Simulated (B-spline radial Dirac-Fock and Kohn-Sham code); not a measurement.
These are calculated numbers from a radial B-spline solver; the model is Dirac-Fock ΔSCF + Breit + QED. Free neutral atoms.

Problem. Order these X-ray lines by photon energy, lowest first.
A. Yb Kα2
B. Os Kβ2'
C. Rn Kα2
D. Dy Kβ3
E. Hf Kβ3
F. Bk Kα1

Solution. A (51349.9 eV), D (51940.5 eV), E (62971.7 eV), B (73392.3 eV), C (81061.5 eV), F (112115.0 eV).
